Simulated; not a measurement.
AlMe2(OAc) (C4H9AlO2). Total charge 0; singlet. Geometry PBE-D4/def2-SVP, basis def2-TZVP.

Cartesian coordinates in Å:
```
Al -0.126 -0.220 0.810
C -0.947 1.157 1.936
H -1.136 2.100 1.382
H -0.305 1.409 2.807
H -1.921 0.817 2.349
C 0.420 -2.012 1.386
H 0.782 -2.634 0.542
H -0.416 -2.561 1.869
H 1.241 -1.962 2.134
O 1.122 0.543 -0.490
C 0.230 0.327 -1.391
C 0.447 0.722 -2.819
O -0.868 -0.216 -1.002
H 1.523 0.687 -3.070
H 0.099 1.767 -2.952
H -0.144 0.076 -3.493
```

```
run  HOMO (eV)  LUMO (eV)
  A      -6.28      -1.62
  B      -6.53      -1.38
  C      -7.54      -0.54
  D      -7.33      -0.84
  E      -8.93       0.61
```

B3LYP takes the VWN-RPA correlation.

Task: The runs used B3LYP, CAM-B3LYP, PBE, PBE0, r2SCAN. Estimate which is which.

Result: A PBE (0 % exact exchange); B r2SCAN (0 % exact exchange); C PBE0 (25 % exact exchange); D B3LYP (20 % exact exchange); E CAM-B3LYP (range-separated). Exact exchange lowers occupied and raises empty levels; among semilocal functionals meta-GGAs tend to open the gap a little, and such runs are hard to tell apart. The gap grows from 4.66 eV (PBE) to 9.53 eV (CAM-B3LYP).

Cost: 5 timed runs behind this (inputs of 16 atoms) took 3.2 to 6 s of wall time each (median 4.3 s), on 4 threads of Arm Neoverse V2. Among them: PBE-D4/def2-TZVP single point, 3.2 s. Launch command: `dft run in.yaml --threads 4 --pin off --events-out ev --progress --plain --max-ram 4787MiB`. The hosts were shared, and the program was a development build.
